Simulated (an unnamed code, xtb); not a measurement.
One start relaxed at several levels (xtb for GFN2-xTB, else the unnamed code in def2-TZVP; the unnamed code runs unrestricted): TiCl2(OSiH3) (intended: SMILES [SiH3][O][Ti]([Cl])[Cl]), torsions set: Cl2-Ti1-O4-Si5 = 0 deg, Ti1-O4-Si5-H6 = 90 deg.

```xyz
8

Ti    -0.3350     1.5004     0.7973
Cl     1.4151     2.3633     1.6190
Cl    -2.0142     2.7852     0.6997
O     -0.3514    -0.0015    -0.0162
Si     0.2142    -1.3866    -0.6483
H      0.1182    -2.4166     0.4007
H      1.6061    -1.1475    -1.0501
H     -0.6531    -1.6970    -1.8021
```
Charge 0, spin multiplicity 2.

Bonds are judged by distance (1.2 times the sum of covalent radii, 1.32 for bridging hydrogen, 1.5 where pieces are held stiffly; atoms across a flat four-ring of two O, N, S or halogen bridges, and doubly bridged s-block atoms, are not joined).

The multiplicity alone is fixed; the levels may sit in different spatial states.

| level | first stationary point | lowering from it (kcal/mol) | final structure | point group | Cl–Ti bonds (Å) | O–Si bonds (Å) | O–Ti bonds (Å) | lowest mode (cm⁻¹) | rough cost (core-s, shared machine) |
|---|---|---|---|---|---|---|---|---|---|
| GFN2-xTB | very flat minimum (lowest mode 9 cm⁻¹; its symmetry is not resolved) | 0.0 | same bonds | C1 | 2.116 | 1.624 | 1.705 | 9 | - |
| PBE | very flat minimum (lowest mode 4 cm⁻¹; its symmetry is not resolved) | 0.0 | same bonds | C1 | 2.215 | 1.670 | 1.788 | 4 | 600 |
| PBE0 | very flat minimum (lowest mode 2 cm⁻¹; its symmetry is not resolved) | 0.0 | same bonds | C1 | … | … | … | 2 | 2000 |

Estimate the withheld PBE0 entries.


- PBE0, Cl–Ti bonds (Å): 2.211
- PBE0, O–Si bonds (Å): 1.652
- PBE0, O–Ti bonds (Å): 1.777

The multiplicity was held at 2; other spin states were not compared, and one may lie lower.
GFN2-xTB: Another start of this set ends 1.18 kcal/mol lower at this level (bonds 2 Cl–Ti, 3 H–Si, 1 O–Si, 1 O–Ti, 1 Si–Ti; Cs).
GFN2-xTB: This xTB method has no spin polarisation; the multiplicity only sets the occupations.
PBE, PBE0: At the end point <S²> = 0.75.
